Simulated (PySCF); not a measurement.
PySCF input (M06-2X/def2-TZVPD):

```python
from pyscf import gto, scf, dft

mol = gto.M(
    atom='''
    Li   -0.00000000   -0.00000000   -2.27530728
    Na    0.00000000    0.00000000    0.62053835
    ''',
    basis='def2-tzvpd',
    charge=-1,
    spin=1,
    symmetry='C2v',
    verbose=4,
)

mf = dft.UKS(mol, xc='m062x').density_fit(auxbasis='def2-universal-jkfit')
mf.grids.level = 4
mf.conv_tol = 1e-9
mf.max_cycle = 100
mf.max_memory = 1500
mf.kernel()
if not mf.converged:
    mf = mf.newton()
    mf.kernel(mf.make_rdm1())
mf.analyze()
```

Output:

```
PySCF version 2.14.0

[INPUT] verbose = 4
[INPUT] num. atoms = 2
[INPUT] num. electrons = 15
[INPUT] charge = -1
[INPUT] spin (= nelec alpha-beta = 2S) = 1
[INPUT] symmetry C2v subgroup None
[INPUT] Mole.unit = angstrom
[INPUT] Symbol           X                Y                Z      unit          X                Y                Z       unit  Magmom
[INPUT]  1 Li     0.000000000000   0.000000000000  -2.275307280000 AA    0.000000000000   0.000000000000  -4.299707608429 Bohr   0.0
[INPUT]  2 Na     0.000000000000   0.000000000000   0.620538350000 AA    0.000000000000   0.000000000000   1.172647531289 Bohr   0.0

nuclear repulsion = 6.03031037961785
point group symmetry = Coov, use subgroup C2v
symmetry origin: [0.00000000e+00 0.00000000e+00 1.34980446e-09]
symmetry axis x: [1. 0. 0.]
symmetry axis y: [0. 1. 0.]
symmetry axis z: [0. 0. 1.]
num. orbitals of irrep A1 = 25
num. orbitals of irrep A2 = 3
num. orbitals of irrep B1 = 12
num. orbitals of irrep B2 = 12
number of shells = 22
number of NR pGTOs = 79
number of NR cGTOs = 52
basis = def2-tzvpd
ecp = {}

******** <class 'pyscf.df.df_jk.DFSymAdaptedUKS'> ********
method = DFSymAdaptedUKS
initial guess = minao
damping factor = 0
level_shift factor = 0
DIIS = <class 'pyscf.scf.diis.CDIIS'>
diis_start_cycle = 1
diis_space = 8
diis_damp = 0
SCF conv_tol = 1e-09
SCF conv_tol_grad = None
SCF max_cycles = 100
direct_scf = False
number electrons alpha = 8  beta = 7
XC library pyscf.dft.libxc version 7.1.2
    S. Lehtola, C. Steigemann, M. J. T. Oliveira, and M. A. L. Marques,  SoftwareX 7, 1–5 (2018)
XC functionals = m062x
    Y. Zhao and D. G. Truhlar,  Theor. Chem. Acc. 120, 215 (2008)
    Y. Zhao and D. G. Truhlar,  Theor. Chem. Acc. 120, 215 (2008)
radial grids:
    Treutler-Ahlrichs [JCP 102, 346 (1995); DOI:10.1063/1.469408] (M4) radial grids

becke partition: Becke, JCP 88, 2547 (1988); DOI:10.1063/1.454033
pruning grids: <function nwchem_prune>
grids dens level: 4
symmetrized grids: C2v
atomic radii adjust function: <function treutler_atomic_radii_adjust>
small_rho_cutoff = 0
Freeze 0 electrons in irreps []
    15 free electrons in irreps A1 A2 B1 B2
Set gradient conv threshold to 3.16228e-05
[...]
beta  HOMO (A1) = -0.0247152638651507  LUMO (A1) = 0.0523838622916005
  HOMO = 0.0132644134634  LUMO = 0.0523838622916  gap/eV = 1.06449
Extra cycle  E= -169.773371684511  delta_E= -1.38e-11  |g|= 7.3e-07  |ddm|= 4.19e-05
converged SCF energy = -169.773371684511  <S^2> = 0.77908956  2S+1 = 2.028881
**** SCF Summaries ****
Total Energy =                        -169.773371684510806
Nuclear Repulsion Energy =               6.030310379617855
One-electron Energy =                 -251.770238709012347
Two-electron Energy =                   75.966556644883696
Two-electron Coulomb Energy =           92.292888807921244
DFT Exchange-Correlation Energy =      -16.326332163037545
HOMO-LUMO gap [eV] =                     1.064494422954383
Wave-function symmetry = A1
alpha occupancy for each irrep:     A1   A2   B1   B2
                                     6    0    1    1
beta  occupancy for each irrep:     A1   A2   B1   B2
                                     5    0    1    1
**** MO energy ****
alpha MO #1 (A1 #1), energy= -39.0096659285638 occ= 1
alpha MO #2 (A1 #2), energy= -2.25904554482833 occ= 1
alpha MO #3 (A1 #3), energy= -2.02786109285988 occ= 1
alpha MO #4 (A1 #4), energy= -1.13606222742413 occ= 1
alpha MO #5 (B1 #1), energy= -1.13580160869171 occ= 1
alpha MO #6 (B2 #1), energy= -1.13580160869171 occ= 1
alpha MO #7 (A1 #5), energy= -0.0372588510243972 occ= 1
alpha MO #8 (A1 #6), energy= 0.0132644134633786 occ= 1
alpha MO #9 (B1 #2), energy= 0.0861502745584932 occ= 0
alpha MO #10 (B2 #2), energy= 0.0861502745584934 occ= 0
alpha MO #11 (A1 #7), energy= 0.0954194764816148 occ= 0
alpha MO #12 (B1 #3), energy= 0.11457673746342 occ= 0
alpha MO #13 (B2 #3), energy= 0.114576737463419 occ= 0
alpha MO #14 (A1 #8), energy= 0.116450836116213 occ= 0
alpha MO #15 (B1 #4), energy= 0.139843193419244 occ= 0
alpha MO #16 (B2 #4), energy= 0.139843193419244 occ= 0
alpha MO #17 (A1 #9), energy= 0.152737147210637 occ= 0
alpha MO #18 (A1 #10), energy= 0.164632970964712 occ= 0
alpha MO #19 (B1 #5), energy= 0.203023552720273 occ= 0
alpha MO #20 (B2 #5), energy= 0.203023552720272 occ= 0
alpha MO #21 (A1 #11), energy= 0.221105990006171 occ= 0
alpha MO #22 (A1 #12), energy= 0.246661558108219 occ= 0
alpha MO #23 (B1 #6), energy= 0.305326755524558 occ= 0
alpha MO #24 (B2 #6), energy= 0.305326755524558 occ= 0
alpha MO #25 (A2 #1), energy= 0.314515701077795 occ= 0
alpha MO #26 (A1 #13), energy= 0.314528119413195 occ= 0
alpha MO #27 (A1 #14), energy= 0.327236784693452 occ= 0
alpha MO #28 (B1 #7), energy= 0.338908440421016 occ= 0
alpha MO #29 (B2 #7), energy= 0.338908440421016 occ= 0
alpha MO #30 (A1 #15), energy= 0.399627089089794 occ= 0
alpha MO #31 (B1 #8), energy= 0.657834142281899 occ= 0
alpha MO #32 (B2 #8), energy= 0.657834142281897 occ= 0
alpha MO #33 (A1 #16), energy= 0.70965109767238 occ= 0
alpha MO #34 (A1 #17), energy= 1.19761888575285 occ= 0
alpha MO #35 (A2 #2), energy= 1.19763962518548 occ= 0
alpha MO #36 (B1 #9), energy= 1.20759577266218 occ= 0
alpha MO #37 (B2 #9), energy= 1.20759577266218 occ= 0
alpha MO #38 (A1 #18), energy= 1.23443727054285 occ= 0
alpha MO #39 (B1 #10), energy= 1.41210112852752 occ= 0
alpha MO #40 (B2 #10), energy= 1.41210112852752 occ= 0
alpha MO #41 (A1 #19), energy= 1.46431166869425 occ= 0
alpha MO #42 (A1 #20), energy= 1.64682736002134 occ= 0
alpha MO #43 (A1 #21), energy= 3.74037689089127 occ= 0
alpha MO #44 (A1 #22), energy= 5.9483727133852 occ= 0
alpha MO #45 (A2 #3), energy= 5.94837461912944 occ= 0
alpha MO #46 (B1 #11), energy= 5.95399183190685 occ= 0
alpha MO #47 (B2 #11), energy= 5.95399183190685 occ= 0
alpha MO #48 (A1 #23), energy= 5.97016205831989 occ= 0
alpha MO #49 (B1 #12), energy= 6.05289146849377 occ= 0
alpha MO #50 (B2 #12), energy= 6.05289146849377 occ= 0
alpha MO #51 (A1 #24), energy= 6.08270959873293 occ= 0
alpha MO #52 (A1 #25), energy= 14.1077622087862 occ= 0
beta  MO #1 (A1 #1), energy= -39.0089672871437 occ= 1
beta  MO #2 (A1 #2), energy= -2.2580453705577 occ= 1
beta  MO #3 (A1 #3), energy= -2.02699885241142 occ= 1
beta  MO #4 (A1 #4), energy= -1.13597309997003 occ= 1
beta  MO #5 (B1 #1), energy= -1.13579592846545 occ= 1
beta  MO #6 (B2 #1), energy= -1.13579592846545 occ= 1
beta  MO #7 (A1 #5), energy= -0.0247152638651507 occ= 1
beta  MO #8 (A1 #6), energy= 0.0523838622916005 occ= 0
beta  MO #9 (A1 #7), energy= 0.0609499154640781 occ= 0
beta  MO #10 (B1 #2), energy= 0.0767267613223095 occ= 0
beta  MO #11 (B2 #2), energy= 0.0767267613223097 occ= 0
beta  MO #12 (B1 #3), energy= 0.0895964081409526 occ= 0
beta  MO #13 (B2 #3), energy= 0.0895964081409524 occ= 0
beta  MO #14 (A1 #8), energy= 0.103628974292745 occ= 0
beta  MO #15 (B1 #4), energy= 0.130017161867315 occ= 0
beta  MO #16 (B2 #4), energy= 0.130017161867316 occ= 0
beta  MO #17 (A1 #9), energy= 0.133594015073015 occ= 0
beta  MO #18 (A1 #10), energy= 0.141959947027468 occ= 0
beta  MO #19 (A1 #11), energy= 0.17857722290848 occ= 0
beta  MO #20 (B1 #5), energy= 0.188442542010471 occ= 0
beta  MO #21 (B2 #5), energy= 0.188442542010472 occ= 0
beta  MO #22 (A1 #12), energy= 0.221538172467914 occ= 0
beta  MO #23 (B1 #6), energy= 0.286648669902639 occ= 0
beta  MO #24 (B2 #6), energy= 0.286648669902639 occ= 0
beta  MO #25 (A1 #13), energy= 0.289636758973739 occ= 0
beta  MO #26 (A2 #1), energy= 0.310055278353892 occ= 0
beta  MO #27 (A1 #14), energy= 0.310074109346544 occ= 0
beta  MO #28 (B1 #7), energy= 0.326343643033288 occ= 0
beta  MO #29 (B2 #7), energy= 0.326343643033288 occ= 0
beta  MO #30 (A1 #15), energy= 0.353245605219776 occ= 0
beta  MO #31 (B1 #8), energy= 0.679776812429316 occ= 0
beta  MO #32 (B2 #8), energy= 0.679776812429316 occ= 0
beta  MO #33 (A1 #16), energy= 0.693481851052285 occ= 0
beta  MO #34 (A1 #17), energy= 1.194727233363 occ= 0
beta  MO #35 (A2 #2), energy= 1.19475268576251 occ= 0
beta  MO #36 (B1 #9), energy= 1.19617903902397 occ= 0
beta  MO #37 (B2 #9), energy= 1.19617903902397 occ= 0
beta  MO #38 (A1 #18), energy= 1.2202276677806 occ= 0
beta  MO #39 (B1 #10), energy= 1.40601659226662 occ= 0
beta  MO #40 (B2 #10), energy= 1.40601659226662 occ= 0
beta  MO #41 (A1 #19), energy= 1.44771876856898 occ= 0
beta  MO #42 (A1 #20), energy= 1.64773740874781 occ= 0
beta  MO #43 (A1 #21), energy= 3.73655306932086 occ= 0
beta  MO #44 (A1 #22), energy= 5.9489780969275 occ= 0
beta  MO #45 (A2 #3), energy= 5.94898041270438 occ= 0
beta  MO #46 (B1 #11), energy= 5.95353981807527 occ= 0
beta  MO #47 (B2 #11), energy= 5.95353981807527 occ= 0
beta  MO #48 (A1 #23), energy= 5.96938874350639 occ= 0
beta  MO #49 (B1 #12), energy= 6.05716911679825 occ= 0
beta  MO #50 (B2 #12), energy= 6.05716911679825 occ= 0
[...]
```

This state (charge -1, doublet) is run at the relaxed geometry of the species with charge 0 and multiplicity 1.
